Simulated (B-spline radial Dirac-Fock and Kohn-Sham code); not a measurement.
## Cross section and asymmetry of the 5p3/2 subshell of No

System: the No atom in the configuration [Rn] 5f14 7s2. The computed 5p3/2 threshold is 300.9 eV; without correlation, outer thresholds are uncertain by 1 to 2 eV.

Input of the calculation (task.json; shells as n, l, electrons):

```json
{"items": [{
  "Z": 102,
  "q": 0,
  "cfg": [[1, 0, 2], [2, 0, 2], [2, 1, 6], [3, 0, 2], [3, 1, 6], [3, 2, 10], [4, 0, 2], [4, 1, 6], [4, 2, 10], [4, 3, 14], [5, 0, 2], [5, 1, 6], [5, 2, 10], [5, 3, 14], [6, 0, 2], [6, 1, 6], [7, 0, 2]],
  "A": 259,
  "rrms": 5.8989,
  "do": ["binding", "quiet", "photo", "scan"],
  "hv": [21.22, 40.81, 60, 80, 100, 150, 200, 300, 400, 600, 800, 1000, 1253.6, 1486.9, 2000, 2984.4, 4000, 5414.7, 6000, 8047.8, 9251.7, 12000, 15000, 17479.3, 22162.9, 30000, 40000, 59318.2, 80000, 100000, 150000, 200000]
}]}
```

Command: `python xray_run.py task.json out`

The computed values come from an atomic code on a B-spline grid: Dirac-Hartree-Slater photoionisation with all multipoles and Dirac-Fock thresholds. Interchannel coupling and autoionising resonances are not included, so magnitudes near threshold are approximate.

Task: How do σ and β run from threshold to 400 eV kinetic energy?

Result: The cross section shows no minimum in this range. Its largest value, 0.296 Mb, lies 9 eV above threshold, delayed by the centrifugal barrier of the l+1 channel. β ranges from -0.69 (at 66.9 eV) to 0.17.

```
kinetic energy (eV)  σ (Mb)      β
                1.5   0.278  -0.05
                1.9   0.281  -0.10
                2.3   0.283  -0.14
                2.9   0.286  -0.19
                3.7   0.289  -0.23
                4.6   0.292  -0.28
                5.7   0.294  -0.32
                7.2   0.295  -0.35
                9.0   0.296  -0.39
               11.2   0.295  -0.43
               14.0   0.294  -0.47
               17.5   0.290  -0.52
               21.9   0.288  -0.55
               27.4   0.282  -0.59
               34.2   0.273  -0.64
               42.8   0.262  -0.67
               53.5   0.250  -0.68
               66.9   0.236  -0.69
               83.7   0.223  -0.68
              104.7   0.210  -0.64
              130.9   0.195  -0.58
              163.6   0.179  -0.48
              204.6   0.163  -0.34
              255.8   0.147  -0.19
              319.9   0.130  -0.01
              400.0   0.114   0.17
```
